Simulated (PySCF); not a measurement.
Some computed properties have been withheld. Give your best values.

C4H7NOSi.
Bonds: C1–C2 (double), C2–O3, O3–Si4, Si4–C5, C5–C6, C6–N7 (triple). Hydrogens: H8, H9 on C1; H10 on C2; H11, H12 on Si4; H13, H14 on C5.

Conformer (atom-mapped SMILES and torsion angles): `[CH2:1]=[CH:2][O:3][SiH2:4][CH2:5][C:6]#[N:7]`: C1–C2–O3–Si4 -1°, C2–O3–Si4–C5 -179°, O3–Si4–C5–C6 180°.

```csv
property,level,value
point group,PBE0-D3(BJ)/def2-SVP,Cs
"rotational constants A, B, C",PBE0-D3(BJ)/def2-SVP,?
dipole moment,CAM-B3LYP/def2-SVPD,3.88 D
HOMO energy,CAM-B3LYP/def2-SVPD,-8.71 eV
LUMO energy,CAM-B3LYP/def2-SVPD,?
lowest singlet excitation,TDDFT CAM-B3LYP/def2-SVPD,"6.56 eV (189 nm, f = 0.015)"
strongest line among the 10 lowest singlet transitions,TDDFT CAM-B3LYP/def2-SVPD,"S3 at 7.03 eV (176 nm, f = 0.306)"
lowest triplet excitation (Tamm–Dancoff),TDA CAM-B3LYP/def2-SVPD,4.31 eV
static isotropic polarisability,CAM-B3LYP/def2-SVPD,80.9 au
vertical ionisation energy,ΔSCF CAM-B3LYP/def2-SVPD,9.60 eV
electronic spatial extent ⟨r²⟩ about the centre of nuclear charge,CAM-B3LYP/def2-SVPD,?
13C chemical shifts (computed TMS as zero) by class,GIAO PBE0/pcSseg-1,"157.3 (C2), 118.8 (C6), 96.1 (C1), 0.2 (C5) ppm"
1H chemical shifts (computed TMS as zero) by class,GIAO PBE0/pcSseg-1,"6.52 (H10), 5.04 (H11/H12), 4.43 (H9), 4.40 (H8), 1.85 (H13/H14) ppm"
"isotropic shieldings of nuclei other than C and H, by class",GIAO PBE0/pcSseg-1,"-40 (N7), 219 (O3), 370 (Si4) ppm"
```

The electronic properties come from PySCF, for the isolated species, density fitting. One conformer (not necessarily the lowest) at the PBE0-D3(BJ)/def2-SVP geometry, without solvent, vibrations or thermal averaging.

Question: Give the electronic spatial extent ⟨r²⟩ about the centre of nuclear charge.

Answer: 1347 bohr².

Question: Give the LUMO energy.

Answer: 0.85 eV.

Question: Give the rotational constants A, B, C.

Answer: 9.985, 0.866, 0.809 GHz.

The ΔSCF ionisation energy exceeds −ε(HOMO) by 0.89 eV with CAM-B3LYP. The vertical singlet–triplet gap S1 − T1 is 2.25 eV (TDDFT singlet less Tamm–Dancoff triplet). No computed singlet falls in the visible range (750 to 380 nm, 1.65 to 3.26 eV); S1 lies 3.30 eV above its blue end.

For the TDDFT job (CAM-B3LYP/def2-SVPD), the run took 2.2 min on an Arm Neoverse N1 with one thread, no GPU, shared host with 64 logical CPUs at a one-minute load of 60, and the process peaked at 1.1 GiB of memory.
